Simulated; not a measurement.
The aluminium ion Al3+, 10 electrons, occupied as [He] 2s2 2p5.75 3s0.25 (fractional occupations, a model configuration). All-electron calculation, scalar-relativistic Kohn-Sham, TASK exchange with Perdew-Wang LDA correlation, spin-unpolarised, spherical densities, finite nucleus; meta-GGA in the generalised Kohn-Sham scheme; Fermi nuclear charge, rms radius 3.061 fm. Program: a radial shooting solver on a logarithmic mesh with Libxc functionals.

Normalised radial functions P(r) = r R(r), r in bohr:

r              2s
0.004936   0.1127
0.00561    0.1269
0.006377   0.1426
0.00719    0.1590
0.008171   0.1783
0.009287   0.1995
0.01047    0.2213
0.0119     0.2466
0.01353    0.2741
0.01525    0.3017
0.01733    0.3331
0.01954    0.3642
0.02221    0.3987
0.02525    0.4342
0.02846    0.4676
0.03235    0.5026
0.03677    0.5356
0.04146    0.5634
0.04712    0.5878
0.05355    0.6047
0.06038    0.6113
0.06862    0.6058
0.07799    0.5841
0.08794    0.5464
0.09995    0.4846
0.1136     0.3984
0.1281     0.2941
0.1456     0.1577
0.1654    -0.0035
0.1865    -0.1747
0.212     -0.3735
0.239     -0.5674
0.2717    -0.7715
0.3088    -0.9600
0.3482    -1.1110
0.3957    -1.2328
0.4497    -1.3038
0.5071    -1.3186
0.5763    -1.2781
0.655     -1.1840
0.7385    -1.0562
0.8394    -0.8913
0.954     -0.7131
1.076     -0.5486
1.222     -0.3894
1.389     -0.2561
1.567     -0.1598
1.78      -0.0882
2.024     -0.0438
2.282     -0.0207
2.593     -0.0096
2.924     -0.0043
3.323     -0.0015
3.777     -0.0004
4.258     -0.0001
4.84      0.0000
5.501     0.0000
6.202     0.0000
7.049     0.0000
8.012     0.0000
9.033     0.0000
10.27     0.0000

2s: eigenvalue -151.90 eV, 1 radial node at r = 0.165 bohr, <r> = 0.618 bohr, 90 % of the charge inside 0.974 bohr.

Empty levels of this run are not shown, since the potential may be unsettled where no density lies.

Time and hardware: the run behind this took 0.33 s of wall time on one thread (processor not recorded).
